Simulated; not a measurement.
All-electron atom: the astatine ion At72+ in [Ne] 3s2 3p1.

Method: Dirac Kohn-Sham, PBE, spin-unpolarised, spherical densities, point nucleus; open shells are shared between the two j in proportion to 2j + 1; computed with a radial shooting solver on a logarithmic mesh with Libxc functionals.

Energy parts (eV):
part                       energy
total                  -440879.13
kinetic                 544893.14
electron-nucleus      -1014507.25
Hartree                  33716.10
exchange-correlation     -4981.11

Orbitals (lengths in bohr, moments of r in powers of bohr; r(90%) holds 90 % of the orbital's charge):
| orbital | occ. | eigenvalue (eV) | <1/r> | r(90%) | small-component weight |
|---|---|---|---|---|---|
| 1s1/2 | 2 | -102451.5 | 107.5 | 0.0281 | 1.06e-01 |
| 2s1/2 | 2 | -23699.60 | 27.08 | 0.0986 | 2.52e-02 |
| 2p1/2 | 2 | -23123.29 | 26.94 | 0.0858 | 2.52e-02 |
| 2p3/2 | 4 | -20449.88 | 21.08 | 0.0975 | 2.21e-02 |
| 3s1/2 | 2 | -9652.313 | 10.81 | 0.223 | 1.00e-02 |
| 3p1/2 | 0.333333 | -9446.275 | 10.71 | 0.213 | 9.92e-03 |
| 3p3/2 | 0.666667 | -8717.621 | 9.100 | 0.231 | 9.09e-03 |

The highest occupied level is 3p3/2 at -8717.6 eV. The density falls to 0.001 e/bohr^3 at r = 0.46 bohr.

The run behind this needed 0.08 s of wall time on one thread (processor not recorded).
